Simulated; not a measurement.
Born–Oppenheimer molecular dynamics of C2H8O2Si2 (14 atoms, charge 0, multiplicity 1). It starts from a relaxed structure.

The calculation used RKS PBE0-D4/STO-3G.

```json
{"ensemble": "NVE (velocity Verlet)", "time step": "1 fs", "steps asked": "250", "starting velocities drawn for": "700 K", "seed": "471851"}
```

Frames 2 fs apart, positions in Å, forces in eV/Å.

Velocities at 100 fs (Å/ps):

```
C 4.02 -3.34 -5.76
C -7.81 1.95 4.50
O 0.35 4.60 -5.92
Si 0.85 -1.87 3.88
O -2.73 -0.92 1.89
Si 1.51 0.88 -2.19
H -12.86 -11.38 -0.37
H 2.58 0.02 -12.28
H 3.23 -13.40 -35.69
H 0.96 11.71 -12.15
H 6.19 -3.10 4.53
H 1.66 15.97 23.50
H 3.48 -11.58 50.40
H 11.98 -2.48 14.27
```

```xyz
14
Properties=species:S:1:pos:R:3:forces:R:3 time_fs=100 energy_less_start_eV=0.594 T=326
C 0.465 -0.578 2.100 2.43 -1.18 -0.37
C 1.464 -0.197 0.937 -1.02 -0.22 -0.84
O 1.275 1.185 0.356 -0.60 0.00 0.64
Si 0.706 -0.001 -0.755 -0.10 -0.94 1.17
O -0.939 -0.550 -0.855 1.36 0.51 0.52
Si -1.938 0.469 -1.767 -0.08 1.32 -1.45
H 1.016 -0.986 2.982 -0.46 0.22 -0.69
H -0.313 -1.268 1.800 -0.26 -0.63 -0.30
H -0.013 0.305 2.381 -1.25 2.24 1.01
H 2.508 -0.417 1.241 -0.10 -0.04 -0.59
H 1.345 0.089 -2.041 0.20 -0.23 -0.20
H -1.492 1.885 -1.826 -0.38 -0.77 0.53
H -1.950 0.129 -3.177 0.24 -0.34 0.07
H -3.323 0.337 -1.393 0.01 0.05 0.51
14
Properties=species:S:1:pos:R:3:forces:R:3 time_fs=102 energy_less_start_eV=0.580 T=334
C 0.477 -0.587 2.088 0.37 -0.23 -0.48
C 1.448 -0.193 0.945 0.04 -0.04 -1.45
O 1.275 1.195 0.345 -0.76 -0.16 0.87
Si 0.708 -0.005 -0.747 -0.27 -0.91 0.70
O -0.943 -0.551 -0.851 1.53 0.57 0.53
Si -1.935 0.472 -1.772 0.18 1.91 1.35
H 0.983 -1.004 2.969 0.01 0.18 -0.12
H -0.311 -1.280 1.770 0.15 -0.29 -0.16
H -0.031 0.321 2.330 -0.68 1.07 0.93
H 2.507 -0.395 1.206 -0.22 -0.16 -0.42
H 1.360 0.078 -2.035 0.09 -0.27 -0.03
H -1.497 1.901 -1.770 -0.43 -0.99 0.22
H -1.939 0.098 -3.087 0.19 -0.75 -2.36
H -3.300 0.334 -1.355 -0.20 0.06 0.42
14
Properties=species:S:1:pos:R:3:forces:R:3 time_fs=104 energy_less_start_eV=0.568 T=343
C 0.489 -0.596 2.074 -2.62 2.08 -0.40
C 1.431 -0.190 0.947 0.83 0.21 -1.95
O 1.273 1.203 0.336 -0.87 -0.27 0.98
Si 0.709 -0.011 -0.737 -0.38 -0.80 0.09
O -0.943 -0.551 -0.845 1.56 0.64 0.48
Si -1.932 0.477 -1.775 -0.06 0.92 1.69
H 0.951 -1.016 2.953 0.58 -0.05 0.65
H -0.304 -1.302 1.734 0.55 0.22 0.09
H -0.074 0.376 2.315 0.76 -1.61 0.34
H 2.498 -0.379 1.155 -0.09 -0.31 -0.14
H 1.379 0.058 -2.030 -0.05 -0.29 0.20
H -1.517 1.880 -1.706 -0.20 -0.36 -0.09
H -1.920 0.039 -3.081 0.10 -0.46 -2.09
H -3.284 0.332 -1.302 -0.10 0.06 0.16
14
Properties=species:S:1:pos:R:3:forces:R:3 time_fs=106 energy_less_start_eV=0.559 T=348
C 0.494 -0.599 2.059 -2.90 2.02 0.60
C 1.417 -0.185 0.944 1.37 0.45 -2.15
O 1.269 1.211 0.330 -0.92 -0.33 1.00
Si 0.710 -0.018 -0.728 -0.51 -0.65 -0.46
O -0.940 -0.549 -0.838 1.42 0.72 0.35
Si -1.929 0.484 -1.776 -0.48 -1.27 -0.04
H 0.939 -1.028 2.958 0.47 0.19 0.16
H -0.277 -1.316 1.701 0.36 0.23 0.16
H -0.090 0.374 2.313 0.95 -1.99 0.15
H 2.486 -0.375 1.099 0.10 -0.41 0.14
H 1.397 0.025 -2.018 -0.11 -0.29 0.29
H -1.544 1.847 -1.645 0.17 0.71 -0.28
H -1.898 -0.035 -3.149 -0.04 0.56 0.28
H -3.271 0.333 -1.242 0.13 0.05 -0.17
14
Properties=species:S:1:pos:R:3:forces:R:3 time_fs=108 energy_less_start_eV=0.623 T=307
C 0.490 -0.596 2.046 -0.81 -0.07 1.43
C 1.407 -0.180 0.934 1.75 0.54 -1.84
O 1.263 1.219 0.325 -0.88 -0.37 0.92
Si 0.710 -0.025 -0.719 -0.69 -0.45 -0.89
O -0.933 -0.546 -0.831 1.12 0.78 0.15
Si -1.927 0.488 -1.777 -0.52 -2.42 -0.88
H 0.944 -1.032 2.968 0.10 0.51 -0.78
H -0.238 -1.323 1.674 -0.23 -0.20 0.07
H -0.074 0.303 2.318 -0.27 0.00 0.47
H 2.478 -0.386 1.048 0.10 -0.39 0.35
H 1.410 -0.018 -1.995 -0.05 -0.26 0.16
H -1.566 1.839 -1.595 0.33 1.09 -0.41
H -1.878 -0.088 -3.209 -0.17 1.23 1.68
H -3.254 0.336 -1.188 0.21 0.00 -0.44
14
Properties=species:S:1:pos:R:3:forces:R:3 time_fs=110 energy_less_start_eV=0.682 T=274
C 0.483 -0.593 2.038 1.12 -2.07 0.71
C 1.403 -0.172 0.918 1.84 0.43 -0.94
O 1.255 1.225 0.323 -0.73 -0.41 0.75
Si 0.709 -0.034 -0.711 -0.87 -0.20 -1.25
O -0.923 -0.540 -0.823 0.70 0.80 -0.06
Si -1.925 0.490 -1.779 -0.03 -1.73 -0.42
H 0.954 -1.019 2.951 0.16 0.28 -0.72
H -0.206 -1.337 1.650 -0.51 -0.40 0.11
H -0.070 0.233 2.341 -1.69 2.21 0.90
H 2.473 -0.412 1.010 -0.04 -0.23 0.46
H 1.421 -0.070 -1.966 0.08 -0.21 -0.08
H -1.575 1.870 -1.560 0.18 0.29 -0.61
H -1.863 -0.096 -3.208 -0.24 1.28 1.68
H -3.230 0.338 -1.151 0.04 -0.07 -0.53
14
Properties=species:S:1:pos:R:3:forces:R:3 time_fs=112 energy_less_start_eV=0.499 T=382
C 0.479 -0.596 2.031 -0.42 -0.13 0.09
C 1.405 -0.164 0.899 1.51 0.15 0.27
O 1.245 1.231 0.323 -0.53 -0.42 0.50
Si 0.707 -0.042 -0.705 -0.86 0.09 -1.68
O -0.911 -0.533 -0.815 0.19 0.75 -0.26
Si -1.923 0.489 -1.782 0.58 -0.20 1.21
H 0.972 -0.996 2.909 0.63 -0.33 0.29
H -0.193 -1.365 1.630 -0.27 -0.05 0.37
H -0.122 0.235 2.395 -0.36 0.40 -0.11
H 2.467 -0.446 0.989 -0.09 0.01 0.47
H 1.436 -0.131 -1.940 0.15 -0.14 -0.23
H -1.578 1.912 -1.548 -0.03 -0.69 -0.77
H -1.858 -0.057 -3.147 -0.22 0.70 0.31
H -3.204 0.338 -1.135 -0.29 -0.14 -0.47
14
Properties=species:S:1:pos:R:3:forces:R:3 time_fs=114 energy_less_start_eV=0.628 T=306
C 0.474 -0.600 2.025 -1.67 1.42 0.30
C 1.411 -0.155 0.880 0.84 -0.23 1.40
O 1.234 1.235 0.324 -0.30 -0.42 0.21
Si 0.703 -0.051 -0.701 -0.47 0.35 -2.19
O -0.900 -0.524 -0.808 -0.43 0.65 -0.45
Si -1.920 0.488 -1.783 0.85 1.06 3.51
H 1.012 -0.984 2.876 0.58 -0.46 0.61
H -0.189 -1.394 1.624 0.05 0.32 0.56
H -0.188 0.254 2.445 1.18 -1.42 -1.11
H 2.458 -0.480 0.986 0.04 0.25 0.40
H 1.456 -0.197 -1.923 0.07 -0.04 -0.14
H -1.582 1.929 -1.565 -0.09 -1.02 -0.71
H -1.860 0.009 -3.075 -0.11 -0.29 -2.02
H -3.190 0.333 -1.135 -0.52 -0.17 -0.36
14
Properties=species:S:1:pos:R:3:forces:R:3 time_fs=116 energy_less_start_eV=0.612 T=316
C 0.464 -0.599 2.021 -0.25 0.71 1.02
C 1.420 -0.146 0.867 0.05 -0.57 2.18
O 1.222 1.238 0.326 -0.11 -0.43 -0.06
Si 0.699 -0.058 -0.701 0.25 0.54 -2.53
O -0.889 -0.513 -0.801 -1.11 0.51 -0.61
Si -1.917 0.489 -1.779 0.64 0.71 3.65
H 1.071 -0.987 2.863 -0.39 0.04 -0.25
H -0.185 -1.413 1.639 0.09 0.27 0.42
H -0.212 0.224 2.455 1.19 -1.12 -1.03
H 2.451 -0.505 0.999 0.20 0.43 0.29
H 1.478 -0.264 -1.910 -0.12 0.10 0.05
H -1.589 1.909 -1.609 0.03 -0.46 -0.42
H -1.867 0.065 -3.077 -0.04 -0.57 -2.40
H -3.195 0.321 -1.150 -0.45 -0.15 -0.30
14
Properties=species:S:1:pos:R:3:forces:R:3 time_fs=118 energy_less_start_eV=0.526 T=365
C 0.453 -0.596 2.019 2.56 -1.37 0.46
C 1.429 -0.140 0.860 -0.65 -0.80 2.49
O 1.209 1.241 0.327 0.03 -0.49 -0.28
Si 0.696 -0.066 -0.703 1.10 0.67 -2.42
O -0.881 -0.501 -0.797 -1.71 0.34 -0.70
Si -1.912 0.490 -1.771 0.06 -0.96 0.90
H 1.117 -0.990 2.842 -1.06 0.38 -0.59
H -0.178 -1.422 1.669 -0.07 -0.10 0.06
H -0.196 0.155 2.428 -0.38 1.05 0.15
H 2.450 -0.513 1.022 0.22 0.56 0.15
H 1.496 -0.328 -1.895 -0.25 0.22 0.13
H -1.594 1.873 -1.669 0.27 0.64 -0.03
H -1.875 0.102 -3.163 -0.03 -0.08 -0.02
H -3.216 0.304 -1.176 -0.11 -0.07 -0.29
14
Properties=species:S:1:pos:R:3:forces:R:3 time_fs=120 energy_less_start_eV=0.704 T=259
C 0.451 -0.598 2.018 3.27 -2.02 -0.76
C 1.437 -0.136 0.861 -1.10 -0.87 2.28
O 1.197 1.242 0.328 0.10 -0.61 -0.42
Si 0.694 -0.072 -0.709 1.79 0.77 -1.81
O -0.877 -0.489 -0.794 -2.07 0.15 -0.68
Si -1.907 0.490 -1.761 -0.51 -1.67 -1.40
H 1.125 -0.980 2.801 -0.63 0.15 0.31
H -0.173 -1.434 1.702 -0.14 -0.26 -0.25
H -0.192 0.126 2.406 -1.25 2.19 0.83
H 2.459 -0.500 1.051 0.14 0.62 0.01
H 1.505 -0.383 -1.876 -0.23 0.28 -0.01
H -1.589 1.860 -1.730 0.34 1.10 0.27
H -1.884 0.134 -3.252 0.04 0.13 1.86
H -3.241 0.284 -1.214 0.25 0.04 -0.24
14
Properties=species:S:1:pos:R:3:forces:R:3 time_fs=122 energy_less_start_eV=0.686 T=267
C 0.458 -0.605 2.015 0.20 0.47 -0.73
C 1.440 -0.135 0.869 -1.26 -0.74 1.62
O 1.185 1.242 0.328 0.08 -0.76 -0.47
Si 0.694 -0.077 -0.718 2.12 0.85 -0.90
O -0.878 -0.476 -0.792 -2.04 -0.07 -0.53
Si -1.903 0.488 -1.753 -0.65 -0.60 -2.32
H 1.111 -0.965 2.774 0.39 -0.34 1.62
H -0.173 -1.455 1.725 0.01 0.02 -0.34
H -0.228 0.170 2.411 0.59 -0.02 -0.21
H 2.472 -0.464 1.081 0.03 0.55 -0.09
H 1.505 -0.427 -1.858 -0.08 0.27 -0.29
H -1.573 1.886 -1.781 0.10 0.30 0.50
H -1.891 0.171 -3.273 0.13 -0.04 2.20
H -3.257 0.266 -1.260 0.36 0.11 -0.07
```

Of the whole run (250 fs, mean temperature of the second half 351 K): The conserved energy stayed within 1.7 meV per atom of its start (net change 1.1 meV per atom), so the integration is sound. Over the second half the temperature averaged 0.50 of the 700 K drawn at the start: a run that starts near a minimum puts about half its kinetic energy into the potential. A run of 0.25 ps of so small a system gives no equilibrium averages. Limits of this set-up: minimal basis.

Run time: 9.2 min on 1 thread of Arm Neoverse V2, on a shared host, peak memory 0.1 GiB.
